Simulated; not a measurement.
All-electron atom: Eu II in [Xe] 4f7 6s1.

Method: scalar-relativistic Kohn-Sham, Wu-Cohen GGA, spin-polarised, spherical densities, finite nucleus; open shells are filled with parallel spins first (spin-orbit coupling, left out, can overturn this in heavy ions); Fermi nuclear charge, rms radius 5.1115 fm; computed with a radial shooting solver on a logarithmic mesh with Libxc functionals.

Energy parts (hartree):
| part | energy |
|---|---|
| total | -10842.4528 |
| kinetic | 11613.9735 |
| electron-nucleus | -26415.7225 |
| Hartree | 4200.5866 |
| exchange-correlation | -241.2904 |

Orbitals (lengths in bohr, moments of r in powers of bohr; <r^-3> diverges for s and p1/2; r(90%) holds 90 % of the orbital's charge):
orbital  occ.  eigenvalue (hartree)      <r^4>  <r^-3>  r(90%)      <r^2>
1s up       1             -1777.300  1.226e-06       -  0.0404  0.0006795
1s down     1             -1777.300  1.226e-06       -  0.0404  0.0006795
2s up       1             -292.0131  0.0001962       -   0.147    0.01068
2s down     1             -292.0112  0.0001962       -   0.147    0.01068
2p up       3             -260.2569  0.0001459   10780   0.137   0.008591
2p down     3             -260.2555  0.0001459   10780   0.137   0.008590
3s up       1             -64.42915   0.007662       -   0.366    0.07125
3s down     1             -64.34462   0.007636       -   0.366    0.07113
3p up       3             -54.54215   0.008022    2243   0.371    0.07137
3p down     3             -54.45828   0.007989    2248   0.371    0.07124
3d up       5             -41.29475   0.006443   303.7   0.352    0.06011
3d down     5             -41.22986   0.006404   304.4   0.352    0.05994
4s up       1             -13.02132     0.1907       -   0.814     0.3620
4s down     1             -12.81574     0.1907       -   0.813     0.3619
4p up       3              -9.76904     0.2506   497.1   0.872     0.4091
4p down     3              -9.56412     0.2511   496.7   0.873     0.4092
4d up       5              -5.23507     0.4037   55.91   0.984     0.4972
4d down     5              -5.03232     0.4086   55.77   0.986     0.4989
4f up       7              -0.37975      4.982   6.914    1.66      1.225
4f down     0              -0.20568      10.19   6.423    1.89      1.566
5s up       1              -1.90832      6.733       -    1.98      2.125
5s down     1              -1.79308      7.176       -    2.02      2.191
5p up       3              -1.13213      13.90   66.03    2.38      2.975
5p down     3              -1.04182      15.01   61.86    2.42      3.089
5d up       0              -0.28080      158.4   2.716    4.39      9.133
5d down     0              -0.22353      172.0   2.498    4.46      9.490
6s up       1              -0.32996      383.7       -    5.47      16.05
6p up       0              -0.20675       1023   6.315    7.02      26.06

The highest occupied level is 6s up at -8.979 eV. Summed over all electrons, <r^2> = 56.53 bohr^2, which gives a Langevin (diamagnetic) susceptibility term of -44.8 x 10^-6 cm^3/mol. The spin density at the nucleus is 29.92 e/bohr^3 (1s 0.13, 2s -0.82, 3s -12.95, 4s 0.28, 5s 12.90, 6s 30.38). For comparison, the ionisation energy in NIST's Atomic Spectra Database is 11.24 eV (semi-empirical). In exact Kohn-Sham theory the highest level is minus the ionisation energy, but local and semilocal functionals leave it too shallow, through self-interaction and a potential that decays too fast; potentials with the right tail come closer. The electron density at the nucleus is 6.053e+05 e/bohr^3 (large components only).

The calculation behind this needed 0.38 s (wall time) on one thread (processor not recorded).
